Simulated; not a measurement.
**Which isomer of C3H8Si gives these data?**

These gas-phase data were calculated for one isomer of C3H8Si at B3LYP-D3(BJ)/def2-SVP (harmonic, unscaled wavenumbers; equilibrium rotational constants with average atomic masses):

```
rotational constants            : 8.502, 4.238, 2.978 GHz
all wavenumbers above 1500 cm⁻¹ : 3204, 3108, 3105, 3078, 3012, 2229, 2209, 2204, 1684
```

Candidates:

(1) `C=C(C)[SiH3]`, a singlet
(2) `C/C=C\[SiH3]`, a singlet
(3) `C/C=C/[SiH3]`, a singlet

**Question.** Which candidate do the data belong to? Where the bands don't settle it, estimate the moments of inertia from typical bond lengths.

**Answer.** Candidate (1). The rotational constants decide: (2) would give 12.02, 3.262, 2.689 GHz; (3) would give 28.1, 2.263, 2.175 GHz.

The same quantities for all candidates:

```
     rotational constants (GHz)                           wavenumbers above 1500 cm⁻¹  E above the lowest, B3LYP-D3(BJ)/def2-SVP (kcal/mol)
(1)         8.502, 4.238, 2.978  3204, 3108, 3105, 3078, 3012, 2229, 2209, 2204, 1684                                                   1.4
(2)         12.02, 3.262, 2.689  3140, 3122, 3104, 3080, 3018, 2225, 2207, 2202, 1690                                                   1.3
(3)          28.1, 2.263, 2.175  3126, 3111, 3107, 3078, 3015, 2218, 2210, 2202, 1698                                                   0.0
```

Harmonic stretches to hydrogen usually lie a few per cent above observed fundamentals. Programs: an electronic-structure code.

Cost: 6 timed runs behind this (inputs of 12 atoms) needed 6.6 to 64 s of wall time each (median 36 s), on 2 threads of Intel Xeon 6975P-C (Granite Rapids). Launch command: `dft run input.yaml --threads 2 --pin off --max-ram 5220MiB --events-out events.jsonl --progress --plain --runs-dir runs`. The hosts were shared, so the times are rough. The program was a development build.
